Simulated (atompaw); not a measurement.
## Building the PAW (atompaw) potential for Au (LDA (PW92), scalar-relativistic).

- Element: gold
- Generator: atompaw 4.2.0.5
- Type: PAW
- Functional: LDA (PW92)
- Relativity: scalar-relativistic
- Frozen core: [Kr] 4d10 4f14
- Valence charge: 19
- Reference configuration: 5s2 5p6 5d10 6s1 6p0
- Partial waves: 5s (bound): rc 1.20 bohr; 6s (bound): rc 1.55 bohr; 5p (bound): rc 1.55 bohr; 6p (bound, empty): rc 1.55 bohr; 5d (bound): rc 1.55 bohr; 5d channel at 3.95 Ry: rc 1.55 bohr
- Local potential: troulliermartins scheme with l = 3 at 0 Ry, radius 1.35 bohr
- Core correction: smooth core density matched at 1.35 bohr
- Augmentation charge: sinc compensation charge, radius 1.20 bohr; PAW radius 1.55 bohr; waves and projectors: custom polynom vanderbiltortho

Problem. Estimate the cutoffs (Ry, on a coarse ladder) from which the occupation-weighted sum of valence levels, in a spherical-Bessel basis at the reference potential, stays within 10 and 1 mRy of its value at 400 Ry.

Solution. 55 Ry and 90 Ry.

Problem. Does the potential have ghost states?

Solution. Ghost state, extra bound levels that the all-electron valence spectrum of the same l lacks: s at -258.1 eV. A true bound ghost makes a file unfit for plane-wave use.

Problem. Is the overlap operator S = 1 + Σ q|β⟩⟨β| positive definite (Bessel basis up to 400 Ry)?

Solution. Yes: its lowest eigenvalue is 0.25 (s channel).

Run time: the atompaw run behind this needed 5.7 s of wall time on one thread (processor not recorded).
